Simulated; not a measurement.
The numbers below are computed, except where a source is named.
Problem. These are the eigenvalues of the occupied orbitals of an atom or ion with whole-number occupations (hartree). Code: a radial shooting solver on a logarithmic mesh with Libxc functionals. Model: scalar-relativistic Kohn-Sham, LDA (Slater exchange, Perdew-Wang correlation), spin-unpolarised, spherical densities, finite nucleus; Fermi nuclear charge, rms radius of each element as measured or else 0.836 A^(1/3) + 0.57 fm.

| orbital | eigenvalue |
|---|---|
| 1s | -6294.273 |
| 2s | -1298.560 |
| 2p | -1019.723 |
| 3s | -384.3977 |
| 3p | -309.2938 |
| 3d | -259.3011 |
| 4s | -144.1693 |
| 4p | -119.1766 |
| 4d | -99.88709 |
| 4f | -81.94543 |
| 5s | -69.53669 |
| 5p | -60.00911 |
| 6s | -40.95281 |

Which element is it, and in what charge state? The configuration may be excited.

Solution. Z = 107, bohrium, charge +40: Bh40+ in [Xe] 4f11 6s2. The list shows which subshells hold electrons but not how many an open one holds; the 1s level, -6294.3 hartree, gives Z - s = 112.2 by -(Z - s)^2/2, which with screening and relativity narrows Z to a few neighbours, and the depths of the outer levels then fix element, charge and occupations together.

The calculation behind this needed 0.18 s on one thread (processor not recorded).
